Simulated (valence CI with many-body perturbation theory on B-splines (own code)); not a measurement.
# Bk⁶⁶⁺: electric-dipole lines

Level of theory: relativistic CI+MBPT: three valence electrons over a frozen Dirac-Fock core [Ar] 3d10, radial functions for each j: 11 s, 11 p, 10 d, 8 f, 5 g, 2 h, with the one-electron correlation potential Σ1, the two-electron term Σ2, the three-electron term Σ3, Breit, model QED; selected CI, second order for the rest, scaled by the run's own slope (own B-spline code, finite nucleus).

The last digits are not significant, and no measured levels were compared; by estimate large intervals hold to a few tenths of a per cent, small ones and those within an open d or f shell to about a per cent.

Lines 201 to 250 of 543 in falling wavelength, among levels below 15547 × 10³ cm⁻¹, chosen from the strongest by gf and those to the six lowest levels. Wavelengths and rates use the calculated energies. Electric multipoles are in the length gauge, E1 and E2 with the static RPA response of the core. Weak lines are less certain than strong ones. Lines between different terms over intervals too small for the method are left out, as are lines whose strength nearly cancels. Where a level lies close to another of its J and parity, the split of strength between their lines is uncertain. The highest levels of a list are the least certain.

Levels are named by their leading jj configuration (3d3/2^4 stands for four electrons in 3d with j = 3/2), which in mixed levels can hold well under half, so a name can repeat and another be missing. Letters in brackets count levels of one name in rising energy.

| λ vac (nm) | Upper | Lower | A (s⁻¹) | S (a.u.) |
| --- | --- | --- | --- | --- |
| 3.725 | (4s 4d3/2 4f5/2) J=5/2 [b] | (4p1/2 4p3/2 4d5/2) J=5/2 [a] | 4.34e+11 | 6.65e-02 |
| 3.722 | (4s 4p1/2 4f5/2) J=3/2 | (4s 4p1/2 4d3/2) J=1/2 | 5.72e+11 | 5.83e-02 |
| 3.720 | (4p1/2 4p3/2 4d5/2) J=5/2 [b] | (4p1/2 4p3/2^2) J=3/2 | 1.73e+12 | 2.64e-01 |
| 3.718 | (4s 4p3/2 4d5/2) J=7/2 [a] | (4s 4p3/2^2) J=5/2 | 1.01e+12 | 2.05e-01 |
| 3.716 | (4s^2 4f5/2) J=5/2 | (4s^2 4d3/2) J=3/2 | 6.04e+11 | 9.17e-02 |
| 3.715 | (4s 4p3/2 4f5/2) J=3/2 [b] | (4s 4p3/2 4d3/2) J=1/2 [b] | 6.78e+11 | 6.86e-02 |
| 3.714 | (4p1/2 4d5/2^2) J=3/2 | (4p1/2 4p3/2 4d5/2) J=3/2 [a] | 9.35e+11 | 9.46e-02 |
| 3.712 | (4s 4d5/2 4f5/2) J=3/2 [b] | (4s 4d3/2 4d5/2) J=3/2 [b] | 6.22e+11 | 6.28e-02 |
| 3.710 | (4s 4d3/2 4f5/2) J=3/2 [a] | (4s 4d3/2^2) J=3/2 | 4.16e+11 | 4.19e-02 |
| 3.701 | (4s 4d3/2 4f5/2) J=7/2 [b] | (4p1/2 4p3/2 4d5/2) J=5/2 [a] | 1.64e+11 | 3.28e-02 |
| 3.701 | (4s 4p3/2 4f5/2) J=5/2 [b] | (4s 4p3/2 4d3/2) J=3/2 [b] | 8.62e+11 | 1.29e-01 |
| 3.701 | (4s 4d5/2 4f5/2) J=9/2 [b] | (4s 4p3/2 4f7/2) J=9/2 [a] | 1.82e+11 | 4.56e-02 |
| 3.697 | (4s 4d5/2 4f5/2) J=7/2 [b] | (4s 4p3/2 4f5/2) J=7/2 [a] | 3.27e+11 | 6.52e-02 |
| 3.694 | (4s 4d5/2 4f5/2) J=1/2 [a] | (4s 4p3/2 4f5/2) J=3/2 [a] | 7.12e+11 | 3.54e-02 |
| 3.694 | (4p1/2 4d5/2^2) J=5/2 | (4s 4d3/2^2) J=5/2 | 3.84e+11 | 5.73e-02 |
| 3.693 | (4s 4d3/2 4d5/2) J=7/2 [b] | (4s 4p3/2 4d3/2) J=5/2 [a] | 2.04e+11 | 4.06e-02 |
| 3.693 | (4s 4d3/2 4f5/2) J=3/2 [b] | (4s 4d3/2^2) J=1/2 | 6.25e+11 | 6.22e-02 |
| 3.689 | (4s 4d5/2 4f5/2) J=5/2 [b] | (4s 4d3/2 4d5/2) J=5/2 [b] | 4.72e+11 | 7.02e-02 |
| 3.685 | (4s 4d3/2 4f5/2) J=5/2 [a] | (4s 4d3/2^2) J=3/2 | 3.37e+11 | 4.99e-02 |
| 3.685 | (4p1/2 4d5/2^2) J=9/2 | (4p1/2 4p3/2 4d5/2) J=9/2 | 3.60e+11 | 8.89e-02 |
| 3.679 | (4p1/2 4p3/2 4f7/2) J=7/2 [a] | (4p1/2 4p3/2 4d3/2) J=5/2 [b] | 1.12e+12 | 2.21e-01 |
| 3.675 | (4s 4p1/2 4d5/2) J=5/2 [b] | (4s 4p1/2 4p3/2) J=5/2 | 2.05e+11 | 3.02e-02 |
| 3.672 | (4s 4d5/2 4f5/2) J=9/2 [a] | (4s 4d3/2 4d5/2) J=9/2 | 4.24e+11 | 1.04e-01 |
| 3.670 | (4s 4d3/2 4f5/2) J=1/2 | (4s 4d3/2^2) J=1/2 | 5.71e+11 | 2.78e-02 |
| 3.666 | (4s 4p3/2 4f5/2) J=3/2 [a] | (4s 4p3/2 4d3/2) J=1/2 [a] | 5.90e+11 | 5.74e-02 |
| 3.658 | (4s 4d5/2^2) J=5/2 | (4s 4p3/2 4d5/2) J=5/2 [a] | 1.14e+12 | 1.65e-01 |
| 3.656 | (4s 4d3/2 4f5/2) J=7/2 [b] | (4s 4d3/2^2) J=5/2 | 8.64e+11 | 1.67e-01 |
| 3.655 | (4s 4p3/2 4f5/2) J=5/2 [a] | (4s 4p3/2 4d3/2) J=3/2 [a] | 1.00e+12 | 1.45e-01 |
| 3.655 | (4s 4d5/2^2) J=3/2 | (4s 4p3/2 4d5/2) J=3/2 [a] | 6.68e+11 | 6.44e-02 |
| 3.653 | (4s 4d5/2 4f5/2) J=7/2 [b] | (4s 4d3/2 4d5/2) J=7/2 [b] | 1.77e+11 | 3.40e-02 |
| 3.649 | (4s 4p1/2 4d5/2) J=3/2 | (4s 4p1/2 4p3/2) J=5/2 | 3.06e+10 | 2.94e-03 |
| 3.649 | (4s 4p3/2 4f5/2) J=7/2 [a] | (4s 4p3/2 4d3/2) J=5/2 [a] | 1.15e+12 | 2.20e-01 |
| 3.647 | (4s 4d5/2 4f5/2) J=3/2 [a] | (4s 4d3/2 4d5/2) J=3/2 [a] | 9.49e+11 | 9.09e-02 |
| 3.639 | (4p1/2 4d5/2^2) J=7/2 | (4p1/2 4p3/2 4d5/2) J=7/2 [a] | 3.57e+11 | 6.80e-02 |
| 3.635 | (4s 4p3/2 4f5/2) J=7/2 [b] | (4s 4p3/2 4d3/2) J=5/2 [b] | 1.41e+12 | 2.67e-01 |
| 3.632 | (4s 4p3/2 4f5/2) J=1/2 | (4s 4p3/2 4d3/2) J=1/2 [a] | 6.58e+11 | 3.11e-02 |
| 3.626 | (4s 4d5/2 4f5/2) J=5/2 [a] | (4s 4d3/2 4d5/2) J=5/2 [a] | 8.89e+11 | 1.25e-01 |
| 3.613 | (4s 4d3/2 4d5/2) J=5/2 [b] | (4s 4p3/2 4d3/2) J=5/2 [a] | 3.09e+11 | 4.32e-02 |
| 3.609 | (4s 4d5/2 4f5/2) J=7/2 [a] | (4s 4d3/2 4d5/2) J=7/2 [a] | 6.92e+11 | 1.28e-01 |
| 3.605 | (4s 4d3/2 4d5/2) J=5/2 [b] | (4s 4p3/2 4d3/2) J=3/2 [a] | 1.79e+11 | 2.48e-02 |
| 3.599 | (4p1/2^2 4f5/2) J=5/2 | (4p1/2^2 4d3/2) J=3/2 | 7.92e+11 | 1.09e-01 |
| 3.599 | (4s 4p3/2 4f7/2) J=9/2 [a] | (4s 4p3/2 4d3/2) J=7/2 | 1.46e+12 | 3.35e-01 |
| 3.597 | (4p1/2 4d5/2^2) J=5/2 | (4s 4d3/2^2) J=3/2 | 3.00e+11 | 4.13e-02 |
| 3.596 | (4s 4p1/2 4f5/2) J=7/2 | (4s 4p1/2 4d3/2) J=5/2 | 6.92e+11 | 1.27e-01 |
| 3.591 | (4s 4p3/2 4d5/2) J=7/2 [b] | (4s 4p3/2^2) J=5/2 | 9.45e+11 | 1.73e-01 |
| 3.587 | (4p1/2 4p3/2 4f5/2) J=5/2 [a] | (4p1/2 4p3/2 4d3/2) J=3/2 [a] | 1.01e+12 | 1.38e-01 |
| 3.583 | (4s 4d3/2 4f5/2) J=5/2 [b] | (4s 4d3/2^2) J=3/2 | 6.85e+11 | 9.33e-02 |
| 3.577 | (4p1/2 4p3/2 4f5/2) J=7/2 | (4p1/2 4p3/2 4d3/2) J=5/2 [a] | 1.12e+12 | 2.03e-01 |
| 3.574 | (4s 4p1/2 4f5/2) J=5/2 [a] | (4s 4p1/2 4d3/2) J=3/2 [a] | 7.68e+11 | 1.04e-01 |
| 3.572 | (4p1/2 4p3/2 4f5/2) J=3/2 [a] | (4p1/2 4p3/2 4d3/2) J=1/2 [a] | 6.20e+11 | 5.58e-02 |

The calculation behind this took 83 s on one thread of Arm Neoverse V2. The host was shared with other jobs.
